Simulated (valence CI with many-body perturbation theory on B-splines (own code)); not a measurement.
**E1 transitions of Ds77+**

Level of theory: relativistic CI+MBPT: five valence electrons over a frozen Dirac-Fock core [Ar] 3d10, a basis of 11 s, 11 p, 10 d, 8 f, 5 g, 2 h functions for each j, with the one-electron correlation potential Σ1 (screened to all orders), the two-electron term Σ2, the three-electron term Σ3, Breit, model QED; selected single and double excitations, second order for the rest, scaled by the run's own slope (own B-spline code, finite nucleus).

The last digits are not significant, and no measured levels were compared; by estimate large intervals hold to a few tenths of a per cent, small ones and those within an open d or f shell to about a per cent. Among the levels kept, up to 2300 cm⁻¹ of a level comes from second order outside the variational space, and about a tenth of that is noise between levels of different J, which matters for small intervals.

Lines 51 to 100 of 564 in falling wavelength, among levels below 161.97 Ry, chosen from the strongest by gf and those to the six lowest levels. Wavelengths and rates use the calculated energies. Electric multipoles are in the length gauge, E1 and E2 with the static RPA response of the core. Weak lines are less certain than strong ones. Lines between different terms over intervals too small for the method are left out, as are lines whose strength nearly cancels. Where a level lies close to another of its J and parity, the split of strength between their lines is uncertain. The highest levels of a list are the least certain.

Levels are named by their leading jj configuration (3d3/2^4 stands for four electrons in 3d with j = 3/2), which in mixed levels can hold well under half, so a name can repeat and another be missing. Letters in brackets count levels of one name in rising energy.

| λ vac (Å) | Upper | Lower | A (s⁻¹) | S (a.u.) |
| --- | --- | --- | --- | --- |
| 59.46 | (4s 4p1/2^2 4d5/2^2) J=1/2 | (4s^2 4p1/2 4d5/2^2) J=1/2 | 1.10e+11 | 2.29e-02 |
| 59.45 | (4s 4p1/2^2 4p3/2 4d5/2) J=7/2 [b] | (4s^2 4p1/2 4p3/2 4d5/2) J=5/2 [b] | 2.56e+10 | 2.13e-02 |
| 59.34 | (4s 4p1/2^2 4d3/2 4f7/2) J=5/2 [a] | (4s^2 4p1/2 4d3/2 4f7/2) J=5/2 [a] | 3.82e+10 | 2.36e-02 |
| 59.32 | (4s 4p1/2^2 4d3/2 4f7/2) J=9/2 [a] | (4s^2 4p1/2 4d3/2 4f7/2) J=9/2 [a] | 5.11e+10 | 5.26e-02 |
| 59.31 | (4s 4p1/2^2 4d3/2 4f7/2) J=7/2 [a] | (4s^2 4p1/2 4d3/2 4f7/2) J=9/2 [a] | 4.22e+10 | 3.48e-02 |
| 59.21 | (4s 4p1/2^2 4d3/2 4d5/2) J=5/2 [a] | (4s^2 4p1/2 4d3/2 4d5/2) J=7/2 [a] | 3.32e+10 | 2.04e-02 |
| 59.17 | (4s 4p1/2^2 4p3/2 4f5/2) J=7/2 [b] | (4s^2 4p1/2 4d3/2 4d5/2) J=7/2 [b] | 2.77e+10 | 2.27e-02 |
| 59.14 | (4s 4p1/2^2 4d3/2 4f5/2) J=7/2 [a] | (4s^2 4p1/2 4d3/2 4f5/2) J=9/2 | 9.14e+10 | 7.46e-02 |
| 58.47 | (4s 4p1/2^2 4d3/2 4f7/2) J=11/2 | (4s^2 4p1/2 4d3/2 4f7/2) J=11/2 | 5.38e+10 | 6.38e-02 |
| 58.41 | (4s 4p1/2^2 4d3/2^2) J=5/2 | (4s^2 4p1/2 4d3/2^2) J=5/2 | 6.21e+10 | 3.67e-02 |
| 58.32 | (4s 4p1/2^2 4d3/2 4f5/2) J=5/2 [b] | (4s^2 4p1/2 4d3/2 4f5/2) J=7/2 [a] | 7.19e+10 | 4.22e-02 |
| 58.24 | (4s 4p1/2^2 4d3/2 4f7/2) J=7/2 [b] | (4s^2 4p1/2 4d3/2 4f7/2) J=5/2 [a] | 3.61e+10 | 2.82e-02 |
| 58.12 | (4s 4p1/2^2 4p3/2^2) J=1/2 | (4s^2 4p1/2 4p3/2^2) J=1/2 | 1.08e+11 | 2.10e-02 |
| 57.89 | (4s 4p1/2^2 4p3/2 4d5/2) J=3/2 [b] | (4s^2 4p1/2 4p3/2 4d5/2) J=3/2 [b] | 6.24e+10 | 2.39e-02 |
| 57.69 | (4s 4p1/2^2 4d5/2^2) J=3/2 | (4s^2 4p1/2 4d5/2^2) J=5/2 | 9.84e+10 | 3.73e-02 |
| 57.62 | (4s 4p1/2^2 4d3/2 4f7/2) J=9/2 [b] | (4s^2 4p1/2 4d3/2 4f7/2) J=11/2 | 8.64e+10 | 8.15e-02 |
| 57.61 | (4s 4p1/2^2 4d3/2 4f7/2) J=5/2 [b] | (4s^2 4p1/2 4d3/2 4f7/2) J=3/2 | 3.91e+10 | 2.21e-02 |
| 57.48 | (4s 4p1/2^2 4p3/2 4d5/2) J=3/2 [a] | (4s^2 4p1/2 4p3/2 4d5/2) J=5/2 [a] | 8.11e+10 | 3.04e-02 |
| 57.07 | (4s 4p1/2^2 4d5/2^2) J=7/2 | (4s^2 4p1/2 4d5/2^2) J=9/2 | 5.62e+10 | 4.12e-02 |
| 57.01 | (4s 4p1/2^2 4d3/2 4f5/2) J=7/2 [b] | (4s^2 4p1/2 4d3/2 4f5/2) J=7/2 [a] | 4.89e+10 | 3.58e-02 |
| 56.92 | (4s 4p1/2^2 4p3/2 4f7/2) J=5/2 [b] | (4s^2 4p1/2 4p3/2 4f7/2) J=3/2 | 6.00e+10 | 3.27e-02 |
| 56.79 | (4s 4p1/2^2 4d3/2 4d5/2) J=7/2 [b] | (4s^2 4p1/2 4d3/2 4d5/2) J=9/2 | 8.07e+10 | 5.84e-02 |
| 56.63 | (4s 4p1/2^2 4p3/2 4d5/2) J=7/2 [a] | (4s^2 4p1/2 4p3/2 4d5/2) J=9/2 | 3.77e+10 | 2.70e-02 |
| 56.59 | (4s 4p1/2^2 4d3/2 4f7/2) J=7/2 [b] | (4s^2 4p1/2 4d3/2 4f7/2) J=9/2 [a] | 4.09e+10 | 2.93e-02 |
| 56.43 | (4s 4p1/2^2 4d3/2 4f5/2) J=9/2 | (4s^2 4p1/2 4d3/2 4f5/2) J=9/2 | 6.40e+10 | 5.68e-02 |
| 56.42 | (4s^2 4p1/2 4d3/2 4f7/2) J=7/2 [b] | (4s^2 4p1/2 4d5/2^2) J=9/2 | 4.40e+10 | 3.12e-02 |
| 56.40 | (4s 4p1/2^2 4p3/2 4f7/2) J=5/2 [b] | (4s^2 4p1/2 4p3/2 4f7/2) J=5/2 [b] | 5.05e+10 | 2.68e-02 |
| 55.74 | (4s 4p1/2^2 4p3/2 4f7/2) J=7/2 [b] | (4s^2 4p1/2 4p3/2 4f7/2) J=9/2 [b] | 8.13e+10 | 5.56e-02 |
| 55.66 | (4s 4p1/2^2 4p3/2 4f5/2) J=7/2 [b] | (4s^2 4p1/2 4p3/2 4f5/2) J=9/2 | 1.05e+11 | 7.12e-02 |
| 55.59 | (4s 4p1/2^2 4p3/2 4d5/2) J=5/2 [b] | (4s^2 4p1/2 4p3/2 4d5/2) J=7/2 [b] | 1.08e+11 | 5.51e-02 |
| 55.37 | (4s 4p1/2^2 4p3/2 4f7/2) J=7/2 [b] | (4s^2 4p1/2 4p3/2 4f7/2) J=7/2 [b] | 4.70e+10 | 3.15e-02 |
| 55.11 | (4s 4p1/2^2 4p3/2 4f7/2) J=9/2 [b] | (4s^2 4p1/2 4p3/2 4f7/2) J=11/2 | 1.07e+11 | 8.87e-02 |
| 54.92 | (4s 4p1/2 4p3/2^3) J=3/2 [b] | (4s^2 4p3/2^3) J=3/2 | 6.78e+10 | 2.22e-02 |
| 54.91 | (4p1/2^2 4p3/2^3) J=3/2 | (4s 4p1/2 4p3/2^3) J=5/2 | 1.14e+11 | 3.74e-02 |
| 54.79 | (4s 4p1/2^2 4d3/2 4d5/2) J=5/2 [b] | (4s^2 4p1/2 4d3/2 4d5/2) J=7/2 [a] | 5.30e+10 | 2.58e-02 |
| 54.72 | (4s 4p1/2^2 4p3/2 4d5/2) J=5/2 [b] | (4s^2 4p1/2 4p3/2 4d5/2) J=5/2 [b] | 3.85e+10 | 1.87e-02 |
| 54.68 | (4s 4p1/2^2 4p3/2^2) J=3/2 | (4s^2 4p1/2 4p3/2^2) J=5/2 | 1.23e+11 | 3.95e-02 |
| 54.41 | (4s 4p1/2^2 4p3/2 4f7/2) J=7/2 [b] | (4s^2 4p1/2 4p3/2 4f7/2) J=5/2 [a] | 3.55e+10 | 2.26e-02 |
| 54.25 | (4s 4p1/2^2 4p3/2 4f5/2) J=5/2 [b] | (4s^2 4p1/2 4p3/2 4f5/2) J=7/2 [a] | 6.93e+10 | 3.28e-02 |
| 53.95 | (4s 4p1/2^2 4p3/2 4d5/2) J=7/2 [b] | (4s^2 4p1/2 4p3/2 4d5/2) J=9/2 | 7.67e+10 | 4.76e-02 |
| 53.89 | (4s 4p1/2^2 4p3/2 4d3/2) J=5/2 [b] | (4s^2 4p1/2 4p3/2 4d3/2) J=7/2 | 1.17e+11 | 5.40e-02 |
| 53.41 | (4s 4p1/2^2 4p3/2 4f7/2) J=9/2 [b] | (4s^2 4p1/2 4p3/2 4f7/2) J=9/2 [a] | 3.81e+10 | 2.87e-02 |
| 53.37 | (4s 4p1/2^2 4p3/2 4d3/2) J=3/2 [b] | (4s^2 4p1/2 4p3/2 4d3/2) J=5/2 [a] | 6.46e+10 | 1.94e-02 |
| 52.61 | (4s 4p1/2^2 4p3/2^2) J=3/2 | (4s^2 4p1/2 4p3/2^2) J=3/2 | 4.17e+10 | 1.20e-02 |
| 51.69 | (4s 4p1/2^2 4p3/2 4d5/2) J=7/2 [b] | (4s^2 4p1/2 4p3/2 4d5/2) J=7/2 [a] | 3.64e+10 | 1.99e-02 |
| 48.63 | (4s 4p1/2 4p3/2^2 4d3/2) J=3/2 [a] | (4s 4p1/2 4p3/2^3) J=5/2 | 7.85e+10 | 1.78e-02 |
| 46.53 | (4s 4p1/2^2 4d3/2 4f7/2) J=9/2 [a] | (4s 4p1/2^2 4p3/2 4f7/2) J=7/2 [b] | 3.87e+10 | 1.93e-02 |
| 44.32 | (4s 4p1/2^2 4d3/2 4f7/2) J=9/2 [b] | (4s 4p1/2^2 4p3/2 4f7/2) J=9/2 [b] | 5.30e+10 | 2.28e-02 |
| 42.95 | (4s 4p1/2^2 4d3/2 4f5/2) J=7/2 [a] | (4s 4p1/2^2 4d3/2 4d5/2) J=7/2 [b] | 5.31e+10 | 1.66e-02 |
| 42.82 | (4s^2 4p1/2 4d3/2 4f7/2) J=11/2 | (4s^2 4p1/2 4p3/2 4f7/2) J=11/2 | 5.94e+10 | 2.76e-02 |

The calculation behind this took 5.4 min of wall time on one thread of Arm Neoverse V1. The host was shared, so the time is rough.
